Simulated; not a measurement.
System: C₂HClF₃, net charge 0, doublet state. It need not be the lowest isomer of its formula. 
Structure (B3LYP-D3(BJ)/def2-TZVP minimum search):
SMILES: FC(F)(F)[CH]Cl
```xyz
7

C     -0.7386    -0.3504    -0.4490
C      0.7112    -0.2614    -0.1418
F      1.2192     0.9650    -0.3855
F      1.3852    -1.1440    -0.9025
F      0.9865    -0.5386     1.1506
Cl    -1.8261     0.6583     0.3499
H     -1.1092    -1.0622    -1.1675
```
Charge 0, spin multiplicity 2.

Basis-set convergence of Hartree-Fock and CCSD(T) correlation energies (hartree) with the program. Cores are frozen in the correlated levels unless marked. UHF or UKS for open shells. No spin-orbit coupling. No relativistic terms.

```tsv
basis	functions	E(HF)	E(corr, CCSD(T))
cc-pV(D+d)Z	98	-834.11983	-0.98967
cc-pV(T+d)Z	203	___	___
```

Task: Some entries are withheld; supply them.

Result: 
- cc-pV(T+d)Z, E(HF): -834.26057
- cc-pV(T+d)Z, E(corr, CCSD(T)): -1.30042
